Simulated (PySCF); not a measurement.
Parent: `[CH2:1]=[CH:2][c:3]1[cH:4][cH:5][n+:6]([CH3:7])[cH:8][cH:9]1` (charge +1) with C1–C2–C3–C4 0°, [C8H10N]+.

Method used: PySCF, PBE0-D3(BJ)/def2-SVP geometry optimisation, gas phase. One conformer each, not checked by frequencies here.

```json
{"coordinate of the parent": "C1=C2", "value": "1.341 Å"}
{"coordinate of the parent": "C2–C3", "value": "1.457 Å"}
{"coordinate of the parent": "C3–C4", "value": "1.409 Å"}
{"coordinate of the parent": "C4–C5", "value": "1.376 Å"}
{"coordinate of the parent": "C5–N6", "value": "1.351 Å"}
{"coordinate of the parent": "N6–C7", "value": "1.465 Å"}
{"coordinate of the parent": "N6–C8", "value": "1.350 Å"}
{"coordinate of the parent": "C8–C9", "value": "1.376 Å"}
{"coordinate of the parent": "C3–C9", "value": "1.409 Å"}
{"coordinate of the parent": "C1–C2–C3", "value": "125.5°"}
{"coordinate of the parent": "C2–C3–C4", "value": "123.9°"}
{"coordinate of the parent": "C2–C3–C9", "value": "119.6°"}
{"coordinate of the parent": "C4–C3–C9", "value": "116.4°"}
{"coordinate of the parent": "C3–C4–C5", "value": "120.5°"}
{"coordinate of the parent": "C4–C5–N6", "value": "121.4°"}
{"coordinate of the parent": "C5–N6–C7", "value": "120.6°"}
{"coordinate of the parent": "C5–N6–C8", "value": "119.9°"}
{"coordinate of the parent": "C7–N6–C8", "value": "119.5°"}
{"coordinate of the parent": "N6–C8–C9", "value": "121.1°"}
{"coordinate of the parent": "C3–C9–C8", "value": "120.7°"}
```

Question: How does the shared frame change in `[CH3:1][n+:2]1[cH:3][cH:4][c:5](/[CH:6]=[CH:7]/[F:8])[cH:9][cH:10]1` (charge +1) with C4–C5–C6–C7 0°, [C8H9FN]+? Atoms pair as C1 = C7, C2 = C6, C3 = C5, C4 = C4, C5 = C3, N6 = N2, C7 = C1, C8 = C10, C9 = C9 (parent first).

Answer: 
| parent | relative | value in the relative | change |
| --- | --- | --- | --- |
| C1=C2 | C7=C6 | 1.345 Å | +0.004 |
| C2–C3 | C6–C5 | 1.443 Å | -0.014 |
| C3–C4 | C5–C4 | 1.412 Å | +0.003 |
| C4–C5 | C4–C3 | 1.375 Å | -0.001 |
| C5–N6 | C3–N2 | 1.351 Å | 0.000 |
| N6–C7 | N2–C1 | 1.465 Å | 0.000 |
| N6–C8 | N2–C10 | 1.351 Å | +0.001 |
| C8–C9 | C10–C9 | 1.374 Å | -0.002 |
| C3–C9 | C5–C9 | 1.412 Å | +0.003 |
| C1–C2–C3 | C7–C6–C5 | 124.7° | -0.8 |
| C2–C3–C4 | C6–C5–C4 | 124.7° | +0.8 |
| C2–C3–C9 | C6–C5–C9 | 119.2° | -0.4 |
| C4–C3–C9 | C4–C5–C9 | 116.1° | -0.3 |
| C3–C4–C5 | C5–C4–C3 | 120.6° | +0.1 |
| C4–C5–N6 | C4–C3–N2 | 121.5° | +0.1 |
| C5–N6–C7 | C3–N2–C1 | 120.8° | +0.2 |
| C5–N6–C8 | C3–N2–C10 | 119.7° | -0.2 |
| C7–N6–C8 | C1–N2–C10 | 119.5° | 0.0 |
| N6–C8–C9 | N2–C10–C9 | 121.3° | +0.2 |
| C3–C9–C8 | C5–C9–C10 | 120.8° | +0.1 |

Of the parent's bonds, C2–C3 changes most (-0.014 Å). Bonds of the relative outside the shared frame: C7–F8 1.301 Å.

Question: How does the shared frame change in `[CH3:1][Se:2]/[CH:3]=[CH:4]/[c:5]1[cH:6][cH:7][n+:8]([CH3:9])[cH:10][cH:11]1` (charge +1) with C1–Se2–C3–C4 0°, C3–C4–C5–C6 180°, [C9H12NSe]+? Atoms pair as C1 = C3, C2 = C4, C3 = C5, C4 = C11, C5 = C10, N6 = N8, C7 = C9, C8 = C7, C9 = C6 (parent first).

Answer: 
```csv
parent,relative,value in the relative,change
C1=C2,C3=C4,1.362 Å,+0.021
C2–C3,C4–C5,1.434 Å,-0.023
C3–C4,C5–C11,1.417 Å,+0.008
C4–C5,C11–C10,1.371 Å,-0.005
C5–N6,C10–N8,1.354 Å,+0.003
N6–C7,N8–C9,1.462 Å,-0.003
N6–C8,N8–C7,1.355 Å,+0.005
C8–C9,C7–C6,1.371 Å,-0.005
C3–C9,C5–C6,1.418 Å,+0.009
C1–C2–C3,C3–C4–C5,124.8°,-0.7
C2–C3–C4,C4–C5–C11,124.7°,+0.8
C2–C3–C9,C4–C5–C6,119.8°,+0.2
C4–C3–C9,C11–C5–C6,115.5°,-0.9
C3–C4–C5,C5–C11–C10,120.8°,+0.3
C4–C5–N6,C11–C10–N8,121.8°,+0.4
C5–N6–C7,C10–N8–C9,121.0°,+0.4
C5–N6–C8,C10–N8–C7,119.3°,-0.6
C7–N6–C8,C9–N8–C7,119.7°,+0.2
N6–C8–C9,N8–C7–C6,121.4°,+0.3
C3–C9–C8,C5–C6–C7,121.1°,+0.4
```

Of the parent's bonds, C2–C3 changes most (-0.023 Å). Bonds of the relative outside the shared frame: C1–Se2 1.933, Se2–C3 1.838 Å.

Run times: 3 timed runs behind this (PBE0-D3(BJ)/def2-SVP geometry optimisation; inputs of 19 to 23 atoms) took 71 s to 3.5 min of wall time each, on one thread of Arm Neoverse V2. The hosts were shared with other jobs.
